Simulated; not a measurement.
Input (B3LYP/def2-TZVPD):

Input:
```yaml
crystal:
  periodic: [false, false, false]
  atoms:
    - {symbol: C, position_ang: [-0.54064325, 1.41468999, -0.48614084]}
    - {symbol: C, position_ang: [-0.43704440, -0.10242480, -0.34212111]}
    - {symbol: C, position_ang: [-1.75089466, -0.70538931, 0.15267295]}
    - {symbol: C, position_ang: [0.71529111, -0.50364509, 0.58175261]}
    - {symbol: N, position_ang: [2.00848974, -0.06949782, 0.05015362]}
    - {symbol: H, position_ang: [0.40885706, 1.84074579, -0.80717247]}
    - {symbol: H, position_ang: [-0.80693659, 1.87040970, 0.47225786]}
    - {symbol: H, position_ang: [-1.31117003, 1.68830424, -1.20997839]}
    - {symbol: H, position_ang: [-0.22181117, -0.52619472, -1.33209148]}
    - {symbol: H, position_ang: [-1.69580570, -1.79451270, 0.21456343]}
    - {symbol: H, position_ang: [-2.57649196, -0.44767404, -0.51323277]}
    - {symbol: H, position_ang: [-1.99918684, -0.32620873, 1.14811052]}
    - {symbol: H, position_ang: [0.66177233, -1.58799044, 0.76016614]}
    - {symbol: H, position_ang: [0.57337133, -0.01794526, 1.55245904]}
    - {symbol: H, position_ang: [2.23725836, -0.58896161, -0.79009123]}
    - {symbol: H, position_ang: [2.75046224, -0.24287219, 0.71695243]}
basis:
  gaussian:
    orbitals: def2-TZVPD
hamiltonian:
  xc: {name: B3LYP}
total_charge: 1
magnetization: {spin_polarized: true, initial_magnetization: 1}
```

End of the output:

```
integrals: 0.21 GiB planned
1436 factors; their error is unknown
0.44 GiB of the device are held for the grids
1.68 GiB of device memory are held for the factors and their scratch space
mean field: 2.26 GiB planned
mean field evaluation 1: about -5790.2713 eV, gradient 6.7e1 eV
mean field evaluation 2: about -5754.6617 eV, gradient 1.0e2 eV
mean field evaluation 4: about -5810.7057 eV, gradient 9.6e0 eV
mean field evaluation 8: about -5811.0837 eV, gradient 2.2e-1 eV
mean field evaluation 16: about -5811.0366 eV, gradient 8.1e-3 eV
mean field evaluation 32: about -5809.7785 eV, gradient 9.6e0 eV
mean field -5811.03660725 eV, -213.5516564545 hartree, gradient 5.0e-5 eV, S^2 0.754555; 4 other end points of the search recorded, 0 dependent functions left out
reference -5811.03690050 eV, -213.5516672310 hartree; 21, 20 occupied and 263, 264 virtual orbitals, 1436 factors
Total energy: -5811.03690050 eV, -213.5516672310 hartree
```
